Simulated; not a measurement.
Results of a calculation; reference values are marked as such.
Q: Bk, 97 electrons, occupied as [Rn] 5f9 6d2 (not the ground configuration). Level of theory: scalar-relativistic Kohn-Sham, exchange-only B88, spin-polarised, spherical densities, finite nucleus; open shells are filled with parallel spins first (spin-orbit coupling, left out, can overturn this in heavy ions); Fermi nuclear charge, rms radius 5.82 fm (estimated from 0.836 A^(1/3) + 0.57 fm) (a radial shooting solver on a logarithmic mesh with Libxc functionals). Some entries of the table are withheld. Estimate them.

orbital,occ.,eigenvalue (hartree),<r> (bohr),<r^2> (bohr^2)
1s down,1,-4853.381,0.01260,0.0002247
1s up,1,-4853.381,0.01260,0.0002247
2s up,1,-926.3661,0.05284,0.003332
2s down,1,-926.3651,0.05284,0.003332
2p up,3,-754.8853,0.04999,0.003068
2p down,3,-754.8843,0.04999,0.003068
3s up,1,-237.7857,0.1365,0.02136
3s down,1,-237.7637,0.1365,0.02136
3p up,3,-190.7604,0.1419,0.02340
3p down,3,-190.7371,0.1419,0.02340
3d up,5,-153.1363,0.1295,0.01958
3d down,5,-153.1179,0.1295,0.01958
4s up,1,-62.35552,0.2939,0.09742
4s down,1,-62.34095,0.2939,0.09743
4p up,3,-47.02147,0.3188,0.1154
4p down,3,-47.00924,0.3188,0.1153
4d up,5,-32.70785,0.3298,0.1250
4d down,5,-32.69413,0.3298,0.1250
4f up,7,-17.96035,0.3215,0.1203
4f down,7,-17.93869,0.3214,0.1202
5s up,1,-14.11654,0.6017,0.4046
5s down,1,-14.04325,0.6005,0.4030
5p up,3,-9.26004,0.6802,0.5192
5p down,3,-9.16520,0.6786,0.5168
5d up,5,-4.45363,0.7899,0.7085
5d down,5,-4.34030,0.7880,0.7053
6s up,1,(1),1.328,1.973
6s down,1,(2),1.335,1.995
6p up,3,-0.86108,1.690,(3)
6p down,3,-0.76602,1.706,(4)
5f up,7,-0.12709,1.252,2.008
6d up,2,-0.03537,4.249,23.56
5f down,2,-0.01044,1.298,2.256

A: 
(1) 6s up eigenvalue (hartree): -1.98694
(2) 6s down eigenvalue (hartree): -1.87239
(3) 6p up <r^2> (bohr^2): 3.233
(4) 6p down <r^2> (bohr^2): 3.296

Cost: the run behind this took 3.5 s of wall time on one thread (processor not recorded).
